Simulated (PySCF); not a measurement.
Computed vibrations of ThOSe

ThOSe (singlet). PySCF 2.14.0, RKS PBE, Th Stuttgart RSC 1997 with ECP60, O def2-SVP, Se def2-SVP; non-relativistic Hamiltonian with scalar-relativistic core potentials where named; density fitting; no spin-orbit coupling. Central differences of gradients.

```xyz
3

Th    0.0000    0.0000    0.5531
O     0.0000    0.0000    2.4206
Se    0.0000    0.0000   -2.0903
```

Run from Python with OMP_NUM_THREADS=4. Where DIIS fails, smearing, a level shift and second-order steps follow.
It took 100 s on 4 threads of Arm Neoverse V2, with other jobs on the host.

Task: What are the harmonic wavenumbers and infrared intensities?

Result: Modes are labelled in C∞v; negative numbers are unstable modes, those under 60 cm⁻¹ near the noise; a finer grid moves soft modes by up to 10 cm⁻¹.
```tsv
cm⁻¹	km/mol	symmetry
-98	–	π
-98	–	π
254	19.7	σ+
827	252.7	σ+
```

Task: Is this a minimum?

Result: No: 2 unstable; the lowest moves the atoms so:
```
Th  -0.12  0.00  0.00
O    0.98  0.00  0.00
Se   0.14  0.00  0.00
```
